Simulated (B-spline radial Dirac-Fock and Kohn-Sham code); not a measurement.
**X-ray scattering factor of Bk⁹⁵⁺**

System: Bk⁹⁵⁺, configuration 1s2.

Calculated with a radial finite-basis atomic code, using Dirac-Fock orbitals of the configuration average with a finite nucleus. f₀ is the Fourier transform of the spherical electron density, S the Waller-Hartree incoherent function, and s = sin θ/λ. The electron scattering factor follows from the Mott-Bethe formula f_e = 0.023934 Å⁻¹·(Z − f₀)/s².

| s (Å⁻¹) | f₀ | S | f_e (Å) |
| --- | --- | --- | --- |
| 0 | 2.000 | 0.000 | – |
| 0.05 | 2.000 | 0.000 | 909.492 |
| 0.1 | 2.000 | 0.000 | 227.373 |
| 0.15 | 2.000 | 0.000 | 101.055 |
| 0.2 | 2.000 | 0.000 | 56.843 |
| 0.25 | 2.000 | 0.000 | 36.380 |
| 0.3 | 2.000 | 0.001 | 25.264 |
| 0.35 | 2.000 | 0.001 | 18.561 |
| 0.4 | 1.999 | 0.001 | 14.211 |
| 0.45 | 1.999 | 0.001 | 11.228 |
| 0.5 | 1.999 | 0.002 | 9.095 |
| 0.6 | 1.999 | 0.002 | 6.316 |
| 0.7 | 1.998 | 0.003 | 4.640 |
| 0.8 | 1.998 | 0.004 | 3.553 |
| 0.9 | 1.997 | 0.005 | 2.807 |
| 1 | 1.997 | 0.007 | 2.274 |
| 1.1 | 1.996 | 0.008 | 1.879 |
| 1.2 | 1.995 | 0.009 | 1.579 |
| 1.4 | 1.994 | 0.013 | 1.160 |
| 1.6 | 1.992 | 0.017 | 0.888 |
| 1.8 | 1.989 | 0.021 | 0.702 |
| 2 | 1.987 | 0.026 | 0.569 |
| 2.5 | 1.980 | 0.040 | 0.364 |
| 3 | 1.971 | 0.058 | 0.253 |
| 3.5 | 1.961 | 0.078 | 0.186 |
| 4 | 1.949 | 0.101 | 0.142 |
| 5 | 1.921 | 0.155 | 0.091 |
| 6 | 1.888 | 0.218 | 0.063 |

f₀ starts at the number of electrons, 2. The sum of ⟨r²⟩ over the electrons is 0.0004444 bohr². For an ion f_e diverges as s goes to zero, because of the net charge.
